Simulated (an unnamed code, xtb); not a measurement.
## Ranking isomers of C5H5FO2S

6 gas-phase structures of C5H5FO2S, from a drawn sample of its isomers (lower ones may exist). Each was relaxed with GFN2-xTB; where two conformers were screened, the lower at r2SCAN-D4/def2-SVP//GFN2-xTB is listed:

A. `O=COC1=CS[C@H](F)C1`, a singlet
B. `O=CO[C@@H]1CC(F)=CS1`, a singlet
C. `O=C(O)C1=CSC[C@@H]1F`, a singlet
D. `O=C1C[C@@H](F)C(=O)[C@H]1S`, a singlet
E. `O=C1C[C@@H](S)C(=O)[C@H]1F`, a singlet
F. `CSC1=COC(=O)[C@@H]1F`, a singlet

Problem. Estimate their order in r2SCAN-D4/def2-SVP//GFN2-xTB energy at these geometries, lowest first.

Solution. Calculated order at r2SCAN-D4/def2-SVP//GFN2-xTB: C (0.000), D (0.898), A (0.909), B (0.947), E (0.985), F (1.120) eV. Less than 1 kcal/mol parts D and A; A and B; B and E, so the order within those pairs means little.

Energies above the lowest of each column, in eV; the last columns are at r2SCAN-D4/def2-SVP geometries and were run for some of them only (a dash: not run or not comparable):

| structure | GFN2-xTB | HF/STO-3G | r2SCAN-D4/def2-SVP//GFN2-xTB | r2SCAN-D4/def2-SVP | CCSD(T)/def2-SVP + ΔMP2/def2-TZVPP |
| --- | --- | --- | --- | --- | --- |
| C | 0.000 | 0.000 | 0.000 | 0.000 | 0.000 |
| D | 0.702 | 0.307 | 0.898 | 0.832 | 0.847 |
| A | 0.361 | 0.185 | 0.909 | 0.898 | 0.873 |
| B | 0.450 | 0.132 | 0.947 | – | – |
| E | 0.887 | 0.415 | 0.985 | – | – |
| F | 0.601 | 0.154 | 1.120 | – | – |

Every level run on C puts it lowest or level with the lowest. Flexible structures stand in one conformer each, not always the lowest. Frequencies (GFN2-xTB) were run for A, C, D alone. The ΔMP2 step shifts differences by up to 0.193 eV, which makes them less sure. ΔMP2 is the change of the MP2 energy from the smaller to the larger basis.

Over these structures GFN2-xTB departs from r2SCAN-D4/def2-SVP//GFN2-xTB by 0.212 eV on average once a common shift is removed. The r2SCAN-D4/def2-SVP//GFN2-xTB energy: about 2.5 s on a shared host (unnamed code, xtb 6.7.1).

Hardware used for the timed runs behind this: 4 threads of Arm Neoverse V1. The machines were shared with other jobs. The unnamed code was a development build.
